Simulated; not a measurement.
Values are calculated unless marked as measured or tabulated.
All-electron atom: Ac+ in [Rn] 7s2 (the NIST ground configuration).

Code: a radial shooting solver on a logarithmic mesh with Libxc functionals. Model: Dirac Kohn-Sham, PBE, spin-unpolarised, spherical densities, finite nucleus; Fermi nuclear charge, rms radius 5.6697 fm.

Energy parts (eV):
total: -701326.54
kinetic: 843604.30
electron-nucleus: -1795645.30
Hartree: 262963.46
exchange-correlation: -12249.00

Orbitals (lengths in bohr, moments of r in powers of bohr; <r^-3> diverges for s and p1/2; r(max) is where P^2 peaks):
orbital  occ.  eigenvalue (eV)      <r^2>    r(max)      <r>  <r^-3>
1s1/2       2        -106764.0  0.0002874  0.008617  0.01434       -
2s1/2       2        -19696.11   0.004257   0.05105  0.05946       -
2p1/2       2        -18987.27   0.002951   0.03672  0.04833       -
2p3/2       4        -15737.81   0.004120   0.04527  0.05815   31330
3s1/2       2        -4915.977    0.02752    0.1439   0.1547       -
3p1/2       2        -4590.594    0.02479    0.1334   0.1455       -
3p3/2       4        -3848.649    0.03097    0.1504   0.1632    7660
3d3/2       4        -3321.305    0.02335    0.1160   0.1410    1358
3d5/2       6        -3168.207    0.02500    0.1206   0.1463    1065
4s1/2       2        -1226.454     0.1288    0.3210   0.3376       -
4p1/2       2        -1080.733     0.1290    0.3172   0.3365       -
4p3/2       4        -890.6876     0.1575    0.3507   0.3724    1980
4d3/2       4        -655.2235     0.1587    0.3393   0.3710   326.3
4d5/2       6        -619.9834     0.1680    0.3491   0.3819   249.2
4f5/2       6        -311.4609     0.1665    0.3000   0.3761   59.82
4f7/2       8        -302.5854     0.1714    0.3043   0.3817   56.21
5s1/2       2        -268.3571     0.5719    0.6754   0.7152       -
5p1/2       2        -213.4301     0.6285    0.6979   0.7480       -
5p3/2       4        -170.8186     0.7698    0.7699   0.8280   441.7
5d3/2       4         -90.4985      1.015    0.8439   0.9449   58.17
5d5/2       6         -84.3276      1.080    0.8684   0.9744   43.82
6s1/2       2         -47.3457      2.857     1.465    1.600       -
6p1/2       2         -32.0427      3.630     1.610    1.798       -
6p3/2       4         -25.2195      4.613     1.801    2.026   68.69
7s1/2       2          -9.2527      17.34     3.558    3.943       -

The highest occupied level is 7s1/2 at -9.253 eV. Summed over all electrons, <r^2> = 87.78 bohr^2, which gives a Langevin (diamagnetic) susceptibility term of -69.5 x 10^-6 cm^3/mol. The electron density at the nucleus is 4.846e+06 e/bohr^3. The density falls to 0.001 e/bohr^3 at r = 5.15 bohr.

The run behind this needed 0.24 s (wall time) on one thread (processor not recorded).
